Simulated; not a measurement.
Al(CNMe)Et3 (C8H18AlN): single points at one geometry.

```yaml
crystal:
  periodic: [false, false, false]
  atoms:
    - {symbol: Al, position_ang: [0.006809, 0.005725, -0.868976]}
    - {symbol: C, position_ang: [-0.012361, -0.005745, 1.260965]}
    - {symbol: N, position_ang: [-0.020809, -0.014338, 2.422351]}
    - {symbol: C, position_ang: [-0.030063, -0.025037, 3.829421]}
    - {symbol: H, position_ang: [-1.037761, 0.217838, 4.194934]}
    - {symbol: H, position_ang: [0.682929, 0.719854, 4.209980]}
    - {symbol: H, position_ang: [0.257403, -1.021316, 4.193903]}
    - {symbol: C, position_ang: [1.968175, 0.197927, -1.178852]}
    - {symbol: C, position_ang: [2.847555, -0.917897, -0.615929]}
    - {symbol: H, position_ang: [2.308132, 1.178507, -0.795957]}
    - {symbol: H, position_ang: [2.113642, 0.263233, -2.275019]}
    - {symbol: H, position_ang: [3.920884, -0.785155, -0.841415]}
    - {symbol: H, position_ang: [2.765670, -0.991735, 0.483604]}
    - {symbol: H, position_ang: [2.558664, -1.905284, -1.014033]}
    - {symbol: C, position_ang: [-1.134537, 1.607168, -1.203737]}
    - {symbol: C, position_ang: [-0.618618, 2.928013, -0.634284]}
    - {symbol: H, position_ang: [-2.160459, 1.411847, -0.839087]}
    - {symbol: H, position_ang: [-1.243891, 1.698010, -2.302227]}
    - {symbol: H, position_ang: [-1.266419, 3.790420, -0.873184]}
    - {symbol: H, position_ang: [-0.533295, 2.896282, 0.466935]}
    - {symbol: H, position_ang: [0.387744, 3.171153, -1.014946]}
    - {symbol: C, position_ang: [-0.802625, -1.784413, -1.215942]}
    - {symbol: C, position_ang: [-2.215506, -1.995644, -0.674313]}
    - {symbol: H, position_ang: [-0.128579, -2.574747, -0.835721]}
    - {symbol: H, position_ang: [-0.804652, -1.927281, -2.314266]}
    - {symbol: H, position_ang: [-2.634165, -2.988363, -0.918650]}
    - {symbol: H, position_ang: [-2.252930, -1.902461, 0.426026]}
    - {symbol: H, position_ang: [-2.920956, -1.246540, -1.071590]}
basis:
  gaussian: {orbitals: def2-SVP, initial_orbitals: start.molden}
hamiltonian: {xc: pbe, dispersion: d4}
scf: {omitted_lower_state_checks: [starts]}
output: {orbitals: {seedname: orbitals}}
```

The file start.molden holds the orbitals of an earlier run on this structure, at another level or in another basis.

```sh
$ dft run in.yaml --threads 6 --pin off --events-out ev --progress --plain --max-ram 7833MiB
```

Output, abridged:

```
Functional definition: PBE
2673 factors; their error is unknown
mean field evaluation 1: about -16648.7658 eV, gradient 1.1e1 eV
mean field evaluation 2: about -16649.1138 eV, gradient 2.8e-1 eV
mean field evaluation 4: about -16648.9962 eV, gradient 1.7e-3 eV
mean field -16648.99615335 eV, -611.8393235408 hartree, gradient 2.5e-5 eV, S^2 0.000000; 0 other end points of the search recorded, 0 dependent functions left out
reference -16648.99620715 eV, -611.8393255177 hartree; 43, 43 occupied and 191, 191 virtual orbitals, 2673 factors
Total energy: -16649.63976953 eV, -611.8629759991 hartree
Checks for a lower state left out: starts
```

Hardware: 6 threads of Arm Neoverse V2 on a shared host. Wall time 2.5 s.

As the first input, with `gaussian: {orbitals: def2-TZVP, initial_orbitals: start.molden}`, `hamiltonian: {xc: {name: B3LYP}, dispersion: d4}` (abridged; 9 s):

```
Functional definition: B3LYP
mean field -16681.39591793 eV, -613.0299929278 hartree, gradient 1.5e-5 eV, S^2 0.000000
Total energy: -16682.40344457 eV, -613.0670188488 hartree
Checks for a lower state left out: starts
```

The first input with `hamiltonian: {xc: pbe0, dispersion: d4}` (abridged; 4.2 s):

```
Functional definition: PBE0
mean field -16651.49688013 eV, -611.9312235548 hartree, gradient 1.8e-5 eV, S^2 0.000000
Total energy: -16652.05632989 eV, -611.9517829542 hartree
Checks for a lower state left out: starts
```

The first input with `gaussian: {orbitals: def2-TZVP, initial_orbitals: start.molden}`, `hamiltonian: {xc: pbe0, dispersion: d4}` (abridged; 9.5 s):

```
Functional definition: PBE0
mean field -16664.55929995 eV, -612.4112586291 hartree, gradient 1.5e-5 eV, S^2 0.000000
Total energy: -16665.11876161 eV, -612.4318184659 hartree
Checks for a lower state left out: starts
```

As the first input, with `gaussian: {orbitals: def2-TZVP, initial_orbitals: start.molden}`, `hamiltonian: {xc: r2scan, dispersion: d4}`, `output: {forces: true, orbitals: {seedname: orbitals}}` (abridged; 11 s):

```
Functional definition: r2SCAN
mean field -16673.16222499 eV, -612.7274102933 hartree, gradient 1.5e-5 eV, S^2 0.000000
Total energy: -16673.35504315 eV, -612.7344962299 hartree
Atom 0 force     0.000188    -0.002622     0.185743 eV/Å
Atom 1 force    -0.001740    -0.001782     0.106621 eV/Å
Atom 2 force     0.003557     0.003046    -0.367351 eV/Å
Atom 3 force    -0.003318    -0.003597     0.463026 eV/Å
Atom 4 force     0.245961    -0.058935    -0.115032 eV/Å
Atom 5 force    -0.173779    -0.181463    -0.118497 eV/Å
Atom 6 force    -0.069992     0.243282    -0.114673 eV/Å
Atom 7 force    -0.036081     0.295260    -0.184435 eV/Å
Atom 8 force     0.215596    -0.298379     0.144715 eV/Å
Atom 9 force    -0.054827    -0.222407    -0.074296 eV/Å
Atom 10 force    -0.006887    -0.019364     0.228176 eV/Å
Atom 11 force    -0.239595    -0.022497     0.044009 eV/Å
Atom 12 force     0.005189     0.030005    -0.262493 eV/Å
Atom 13 force     0.058870     0.246265     0.089909 eV/Å
Atom 14 force    -0.232636    -0.180602    -0.188249 eV/Å
Atom 15 force     0.148096     0.336794     0.146758 eV/Å
Atom 16 force     0.220126     0.063349    -0.069809 eV/Å
Atom 17 force     0.015903     0.004083     0.227029 eV/Å
Atom 18 force     0.138067    -0.195915     0.046895 eV/Å
Atom 19 force    -0.024221    -0.010704    -0.260972 eV/Å
Atom 20 force    -0.242710    -0.072081     0.085010 eV/Å
Atom 21 force     0.279403    -0.109979    -0.182622 eV/Å
Atom 22 force    -0.374029    -0.041738     0.140053 eV/Å
Atom 23 force    -0.161647     0.159258    -0.072921 eV/Å
Atom 24 force    -0.015477     0.012889     0.224430 eV/Å
Atom 25 force     0.099374     0.217139     0.048319 eV/Å
Atom 26 force     0.026395    -0.016296    -0.258041 eV/Å
Atom 27 force     0.180217    -0.173009     0.088701 eV/Å
Dipole moment:    -0.011294    -0.009107     1.416085 e Å
Checks for a lower state left out: starts
```

Geometry: PBE0-D4/def2-SVP.

B3LYP takes the VWN-RPA correlation.
